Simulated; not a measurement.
PBE against B3LYP (VWN5) for C3H9SeSi (SMILES C[Si](C)(C)[Se]), multiplicity 2. Each level is taken at its own relaxed geometries (where no basis is named, def2-TZVP; DFT functionals carry a dispersion term only where D3 is named).

The structure compared is the lowest at B3LYP (VWN5) among those that both levels reach and that pass the checks made (modes over 15 cm⁻¹, clear bonding, no singlet with degenerate open orbitals and, where defined, T1 under 0.022 for singlets or 0.03 for open shells and <S²> within 0.1 of the pure value). Its geometry at B3LYP (VWN5):

```xyz
14

C     -0.4439     1.6529    -0.5325
Si     0.1166     0.1181     0.3960
C      1.6127    -0.6376    -0.4541
C     -1.2849    -1.1355     0.5163
Se     0.6342     0.6570     2.5833
H     -0.6998     1.4004    -1.5662
H     -1.3217     2.0990    -0.0617
H      0.3427     2.4099    -0.5594
H      1.9454    -1.5394     0.0629
H      1.3697    -0.9039    -1.4873
H      2.4506     0.0625    -0.4787
H     -1.5847    -1.4359    -0.4925
H     -2.1591    -0.7155     1.0164
H     -0.9777    -2.0320     1.0575
```
Charge 0, spin multiplicity 2.

```csv
quantity,PBE,B3LYP (VWN5),PBE − B3LYP (VWN5)
mean C–H bond (Å),1.100,1.093,+0.007
mean C–Si bond (Å),1.887,1.881,+0.006
mean Si–Se bond (Å),2.299,2.311,-0.012
highest mode (cm⁻¹),3070,3111,-41
harmonic zero-point energy (kcal/mol),67.85,69.63,-1.78
```

The ab initio and DFT runs are unrestricted. Only some starts were tried; other isomers or loose complexes may lie lower. Modes are matched by rank, not by symmetry. 

B3LYP (VWN5) is itself an approximate functional, so these are differences between two approximations. Differences are taken before rounding.
Like structures have the same bonds, angles within 12° and torsions within 30°; open shells and d-metal species must also agree within 0.045 Å and 12 % in the top mode, and such a diatomic may not be both longer by over 0.015 Å and stiffer by over 3 % at one level, to screen out the grossest mismatches of electronic state.
Bonds are judged by distance (1.2 times the sum of covalent radii, 1.32 for bridging hydrogen, 1.5 where pieces are held stiffly; atoms across a flat four-ring of two O, N, S or halogen bridges, and doubly bridged s-block atoms, are not joined).
